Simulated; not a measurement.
A set of 12 reactions (hydrogenolysis), with CCSD(T)/CBS values in kJ/mol:

```tsv
reaction	ΔE
`CC[Si]SC` + H₂ → `CC[SiH]` + CH₃SH	102.4
`N[SiH2]BF` + H₂ → `B[SiH2]N` + H–F	114.1
`FB[O][GeH3]` + H₂ → `BF` + `[OH][GeH3]`	139.9
`C=C(N)Cl` + H₂ → `C=CCl` + NH₃	-63.7
`C=NB(F)F` + H₂ → `FBF` + `C=N`	38.5
`Cl[CH2][GeH3]` + H₂ → GeH₄ + `CCl`	-38.9
`N[SiH]([SiH3])[SiH3]` + H₂ → `[SiH3][SiH2][SiH3]` + NH₃	10.8
`N[SiH](N)[Ga]([F])[Cl]` + H₂ → `N[SiH2]N` + `[F][GaH][Cl]`	10.7
`O[SiH2][SiH2]CF` + H₂ → `C[SiH2][SiH2]O` + H–F	-139.9
`CC(F)[O][GaH][NH2]` + H₂ → `[NH2][GaH2]` + `CC(O)F`	47.3
`BOCO` + H₂ → BH₃ + `OCO`	125.7
`C[O][In]([CH3])[F]` + H₂ → `C[O][InH][CH3]` + H–F	55.7
```

Calculated with an electronic-structure code (gas phase, PBE0-D4/def2-TZVP geometries, no zero-point term in ΔE). CBS: MP2 limit from def2 TZ/QZ plus the TZ coupled-cluster correction, frozen cores. This one scheme is used for every species. DFT in def2-TZVPP. B3LYP here is the variant with VWN-RPA as its local correlation; programs differ in this. Elements past krypton have def2 core potentials. For Ga, Ge, In outer-core shells are correlated without core-valence functions, which leaves a few kJ/mol of doubt a bond. Scalar relativity is left out up to krypton. One conformer a species, not always the lowest.

Give the mean, mean absolute and largest difference (level minus CCSD(T)/CBS, kJ/mol) for: r2SCAN-D4, PBE0-D4, B3LYP-D4, ωB97X-V, ωB97M-V, PBE, B3LYP, MP2/def2-TZVPP, SCS-MP2/def2-TZVPP, CCSD(T)/def2-TZVPP, HF/def2-QZVPP, MP2/def2-QZVPP, SCS-MP2/def2-QZVPP, MP2/CBS(def2). (Best estimate.)

Computed: 
```
             level   mean  mean absolute  largest
         r2SCAN-D4    7.3            8.0     14.4
           PBE0-D4    0.6            5.4     10.6
          B3LYP-D4    4.4            5.8     14.7
           ωB97X-V    0.2            5.1     13.9
           ωB97M-V    1.0            4.6     10.2
               PBE    1.9            7.4    -15.0
             B3LYP   -3.1            7.8    -16.0
    MP2/def2-TZVPP    2.8            4.8      8.0
SCS-MP2/def2-TZVPP   -1.1            2.9    -11.2
CCSD(T)/def2-TZVPP   -1.8            2.8     -7.3
     HF/def2-QZVPP  -17.3           18.2    -45.6
    MP2/def2-QZVPP    3.8            5.1     11.3
SCS-MP2/def2-QZVPP   -0.3            2.3     -9.0
     MP2/CBS(def2)    4.6            5.9     14.1
```

The largest T1 diagnostic in the set is 0.016, for `C[O][In]([CH3])[F]` (customary mark 0.02).

CCSD(T)/CBS is a level of theory with its own doubt, and the functionals carry their triple-zeta basis error, so these figures describe this set and don't rank the functionals.

Wall times of runs on species here (2 to 13 atoms): PBE0-D4/def2-TZVPP single point (34 runs), 0.05 to 10 s each on 2 to 4 threads, plus one NVIDIA H100 GPU for 2 of the runs; wB97X-V/def2-TZVPP single point (34 runs), 0.15 to 18 s each on 2 to 4 threads, plus one NVIDIA H100 GPU for 2 of the runs; CCSD(T)/def2-QZVPP single point (15 runs), 0.15 to 46 s each on 2 to 4 threads, plus one NVIDIA H100 GPU for 2 of the runs; PBE0-D4/def2-TZVP vibrational analysis (32 runs), 0.15 s to 3.9 min each on 2 to 4 threads, plus one NVIDIA H100 GPU for 2 of the runs. They ran on various AMD EPYC, Arm Neoverse and Intel Xeon processors (where recorded). Some hosts and some GPUs were shared, and the program was a development build.
